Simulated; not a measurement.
All-electron atom: Mt in [Rn] 5f14 6d7 7s2 (a chosen configuration; the ground configuration is not known).

All-electron calculation, scalar-relativistic Kohn-Sham, r2SCAN, spin-polarised, spherical densities, finite nucleus; open shells are filled with parallel spins first (spin-orbit coupling, left out, can overturn this in heavy ions); meta-GGA in the generalised Kohn-Sham scheme; Fermi nuclear charge, rms radius 6.02 fm (estimated from 0.836 A^(1/3) + 0.57 fm). Program: a radial shooting solver on a logarithmic mesh with Libxc functionals.

Energy parts (hartree):
| part | energy |
|---|---|
| total | -43594.9311 |
| kinetic | 56391.7930 |
| electron-nucleus | -115015.9799 |
| Hartree | 15676.6232 |
| exchange-correlation | -647.3675 |

Orbitals (lengths in bohr, moments of r in powers of bohr; r(max) is where P^2 peaks):
[
 {"orbital": "1s up", "occ.": "1", "eigenvalue (hartree)": "-6565.266", "r(max)": "0.005667"},
 {"orbital": "1s down", "occ.": "1", "eigenvalue (hartree)": "-6565.266", "r(max)": "0.005667"},
 {"orbital": "2s up", "occ.": "1", "eigenvalue (hartree)": "-1320.161", "r(max)": "0.03617"},
 {"orbital": "2s down", "occ.": "1", "eigenvalue (hartree)": "-1320.156", "r(max)": "0.03617"},
 {"orbital": "2p up", "occ.": "3", "eigenvalue (hartree)": "-1010.983", "r(max)": "0.03305"},
 {"orbital": "2p down", "occ.": "3", "eigenvalue (hartree)": "-1010.979", "r(max)": "0.03305"},
 {"orbital": "3s up", "occ.": "1", "eigenvalue (hartree)": "-351.6221", "r(max)": "0.1042"},
 {"orbital": "3s down", "occ.": "1", "eigenvalue (hartree)": "-351.6215", "r(max)": "0.1042"},
 {"orbital": "3p up", "occ.": "3", "eigenvalue (hartree)": "-268.5931", "r(max)": "0.1118"},
 {"orbital": "3p down", "occ.": "3", "eigenvalue (hartree)": "-268.5923", "r(max)": "0.1118"},
 {"orbital": "3d up", "occ.": "5", "eigenvalue (hartree)": "-215.0314", "r(max)": "0.09258"},
 {"orbital": "3d down", "occ.": "5", "eigenvalue (hartree)": "-215.0286", "r(max)": "0.09258"},
 {"orbital": "4s up", "occ.": "1", "eigenvalue (hartree)": "-99.01999", "r(max)": "0.2311"},
 {"orbital": "4s down", "occ.": "1", "eigenvalue (hartree)": "-99.01698", "r(max)": "0.2311"},
 {"orbital": "4p up", "occ.": "3", "eigenvalue (hartree)": "-72.06839", "r(max)": "0.2561"},
 {"orbital": "4p down", "occ.": "3", "eigenvalue (hartree)": "-72.06643", "r(max)": "0.2561"},
 {"orbital": "4d up", "occ.": "5", "eigenvalue (hartree)": "-51.57888", "r(max)": "0.2588"},
 {"orbital": "4d down", "occ.": "5", "eigenvalue (hartree)": "-51.57601", "r(max)": "0.2588"},
 {"orbital": "4f up", "occ.": "7", "eigenvalue (hartree)": "-32.14560", "r(max)": "0.2192"},
 {"orbital": "4f down", "occ.": "7", "eigenvalue (hartree)": "-32.14249", "r(max)": "0.2192"},
 {"orbital": "5s up", "occ.": "1", "eigenvalue (hartree)": "-24.83334", "r(max)": "0.4637"},
 {"orbital": "5s down", "occ.": "1", "eigenvalue (hartree)": "-24.82366", "r(max)": "0.4637"},
 {"orbital": "5p up", "occ.": "3", "eigenvalue (hartree)": "-16.01347", "r(max)": "0.5269"},
 {"orbital": "5p down", "occ.": "3", "eigenvalue (hartree)": "-16.00573", "r(max)": "0.5270"},
 {"orbital": "5d up", "occ.": "5", "eigenvalue (hartree)": "-8.64948", "r(max)": "0.5806"},
 {"orbital": "5d down", "occ.": "5", "eigenvalue (hartree)": "-8.64321", "r(max)": "0.5807"},
 {"orbital": "5f up", "occ.": "7", "eigenvalue (hartree)": "-1.87176", "r(max)": "0.6532"},
 {"orbital": "5f down", "occ.": "7", "eigenvalue (hartree)": "-1.85879", "r(max)": "0.6530"},
 {"orbital": "6s up", "occ.": "1", "eigenvalue (hartree)": "-4.19037", "r(max)": "0.9350"},
 {"orbital": "6s down", "occ.": "1", "eigenvalue (hartree)": "-4.16215", "r(max)": "0.9331"},
 {"orbital": "6p up", "occ.": "3", "eigenvalue (hartree)": "-1.93370", "r(max)": "1.137"},
 {"orbital": "6p down", "occ.": "3", "eigenvalue (hartree)": "-1.86947", "r(max)": "1.131"},
 {"orbital": "6d up", "occ.": "5", "eigenvalue (hartree)": "-0.25685", "r(max)": "1.533"},
 {"orbital": "6d down", "occ.": "2", "eigenvalue (hartree)": "-0.17773", "r(max)": "1.527"},
 {"orbital": "7s up", "occ.": "1", "eigenvalue (hartree)": "-0.33244", "r(max)": "2.251"},
 {"orbital": "7s down", "occ.": "1", "eigenvalue (hartree)": "-0.27576", "r(max)": "2.323"}
]

The highest occupied level is 6d down at -4.836 eV. Summed over all electrons, <r^2> = 81.38 bohr^2, which gives a Langevin (diamagnetic) susceptibility term of -64.5 x 10^-6 cm^3/mol. The electron density at the nucleus is 3.074e+07 e/bohr^3 (large components only).

Run time: the calculation behind this needed 0.31 s (wall time) on one thread (processor not recorded).
